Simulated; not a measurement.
Valence configurations of Pa I (all share [Rn]). All-electron calculation, Dirac Kohn-Sham, PBEsol, spin-unpolarised, spherical densities, finite nucleus; open shells fill j = l - 1/2 first; Fermi nuclear charge, rms radius 5.6995 fm. Program: a radial shooting solver on a logarithmic mesh with Libxc functionals. Energies are relative to 5f2 6d1 7s2; eigenvalues in eV.

valence	E (eV)	e(5f5/2)	e(6d3/2)	e(7p1/2)	e(7s1/2)
5f2 6d1 7s2	0.000	-2.413	-2.577	-	-4.130
5f1 6d2 7s2	0.801	-5.154	-3.328	-	-4.446
5f2 6d2 7s1	1.642	-1.519	-2.033	-	-3.756
5f1 6d1 7s2 7p1	2.839	-7.387	-4.844	-2.423	-5.489
5f2 7s2 7p1	1.351	-4.463	-	-2.289	-5.133
5f4 7p1	7.253	-0.062	-	-2.016	-
5f2 6d1 7s1 7p1	2.624	-3.373	-3.326	-2.044	-4.710
5f4 6d0.5 7p0.5	7.062	-0.105	-2.423	-2.044	-
5f2 6d0.5 7s1 7p1.5	3.347	-4.358	-3.990	-2.378	-5.175

NIST lists [Rn] 5f2 6d1 7s2 as the ground configuration; this level of theory agrees among the configurations tried. The energies are those of spherical spin-averaged densities, not of single terms. No valid solution was reached for [Rn] 5f3 6d1 7s1.

Timing: 10 timed runs behind this (1 unconverged or failed) lasted 0.19 to 1.7 s of wall time each (median 0.22 s), on one thread (processor not recorded).
